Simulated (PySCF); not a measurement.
## `C[PH](C)->[Co-](<-[C-]#[O+])(<-[C-]#[O+])<-[N]#[O+]`, C$_{4}$H$_{7}$CoNO$_{3}$P

Geometry (Å), atoms numbered from 1 in this order:
```xyz
17

Co    1.012    0.950    0.940
N     0.934    0.884    2.538
O     0.906    1.031    3.700
C     2.597    0.820    0.106
O     3.637    0.787   -0.373
C     0.277    2.408    0.203
O    -0.144    3.393   -0.205
P    -0.136   -0.751   -0.068
C    -1.914   -0.915    0.333
C    -0.153   -0.919   -1.891
H     0.244   -2.056    0.231
H    -2.031   -1.011    1.412
H    -2.343   -1.785   -0.164
H    -2.433   -0.013    0.008
H    -0.581   -0.015   -2.324
H     0.869   -1.024   -2.251
H    -0.742   -1.785   -2.194
```

The calculation used PySCF 2.14.0, GIAO B97-D/def2-SVP (def2-TZVP on Co) magnetisability, rotational g tensor and spin-rotation constants, non-relativistic, gas phase. Geometry: GFN2-xTB.

(1) Give the nuclear spin-rotation constants along the inertial axes (H = +C I·J) beside the isotropic shieldings.

Results:

(1) Rotational constants 0.9444, 0.7200, 0.6360 GHz. A star marks the isotopologue with that one atom substituted, in its own axes.
```
atom  isotope  Caa (kHz)  Cbb (kHz)  Ccc (kHz)  mean (kHz)  σ (ppm)
 Co1     59Co      7.144      4.655      4.885       5.561  -2856.7
  N2      14N      0.201      0.112      0.145       0.153   -128.0
  P8      31P      1.108      1.022      0.890       1.007    420.6
 H11       1H     -0.079     -0.079      0.029      -0.043     27.2
 H12       1H     -0.082     -0.008     -0.069      -0.053     30.4
 H13       1H      0.016     -0.080     -0.070      -0.045     30.3
 H14       1H     -0.111     -0.082      0.013      -0.060     30.6
 H15       1H     -0.110     -0.083      0.011      -0.061     30.9
 H16       1H     -0.098     -0.008     -0.062      -0.056     30.7
 H17       1H      0.011     -0.077     -0.071      -0.046     30.4
  O3     17O*     -0.399     -0.235     -0.264      -0.299    -80.0
  C4     13C*      0.514      0.113      0.330       0.319     -7.0
  O5     17O*     -0.445     -0.100     -0.285      -0.277    -37.3
  C9     13C*      0.117      0.093      0.092       0.101    173.3
```
For the geometry as given, no vibrational averaging.

Cost: the PySCF run behind this (17 atoms in its input) took 7.1 min on one thread of Arm Neoverse N1, with a peak memory of 1.3 GiB. The host was shared with other jobs.
